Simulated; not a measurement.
Cu, 29 electrons, occupied as [Ar] 3d10 5s1 (not the ground configuration). Calculated with a radial shooting solver on a logarithmic mesh with Libxc functionals: scalar-relativistic Kohn-Sham, XLYP, spin-polarised, spherical densities, finite nucleus; open shells are filled with parallel spins first; Fermi nuclear charge, rms radius 3.8823 fm.

Local quantities along the radius. ELF = 1/(1 + alpha^2) is the electron localisation function; alpha = (tau - tau_W)/tau_unif compares the Pauli kinetic energy density with that of the uniform gas (summed over spins); 4 pi r^2 rho is in e/bohr. tau is taken from the large components.

| r (bohr) | ELF | alpha | 4 pi r^2 rho |
|---|---|---|---|
| 0.002738 | 1.000 | 0.01762 | 1.519 |
| 0.003711 | 1.000 | 0.01857 | 2.600 |
| 0.00503 | 1.000 | 0.02027 | 4.363 |
| 0.006817 | 0.999 | 0.02313 | 7.125 |
| 0.009238 | 0.999 | 0.02791 | 11.22 |
| 0.01252 | 0.999 | 0.03624 | 16.81 |
| 0.01697 | 0.997 | 0.05182 | 23.57 |
| 0.023 | 0.993 | 0.08407 | 30.27 |
| 0.03117 | 0.975 | 0.1599 | 34.69 |
| 0.04224 | 0.885 | 0.3611 | 34.73 |
| 0.05725 | 0.563 | 0.8817 | 30.89 |
| 0.07758 | 0.292 | 1.557 | 28.00 |
| 0.1051 | 0.408 | 1.205 | 31.52 |
| 0.1425 | 0.719 | 0.6255 | 38.79 |
| 0.1931 | 0.808 | 0.4878 | 38.41 |
| 0.2638 | 0.540 | 0.9238 | 26.51 |
| 0.3576 | 0.201 | 1.993 | 17.90 |
| 0.4846 | 0.510 | 0.9803 | 20.53 |
| 0.6568 | 0.762 | 0.5581 | 22.15 |
| 0.8901 | 0.711 | 0.6379 | 15.33 |
| 1.206 | 0.453 | 1.099 | 7.216 |
| 1.635 | 0.190 | 2.065 | 2.756 |
| 2.216 | 0.077 | 3.467 | 0.9469 |
| 3.003 | 0.018 | 7.439 | 0.2512 |
| 4.07 | 0.001 | 38.50 | 0.05828 |
| 5.516 | 0.722 | 0.6204 | 0.1187 |
| 7.475 | 1.000 | 0.01054 | 0.1766 |
| 10.13 | 1.000 | 0.0004405 | 0.08690 |
| 13.73 | 1.000 | 0.00002047 | 0.01646 |
| 18.61 | 1.000 | 6.643e-07 | 0.001061 |

On this mesh the ELF has minima near r = 0.078, 0.36, 4.1 bohr, which separate the shells, and maxima near 0.19 (0.81), 0.76 (0.76).

The calculation behind this took 0.38 s on one thread (processor not recorded).
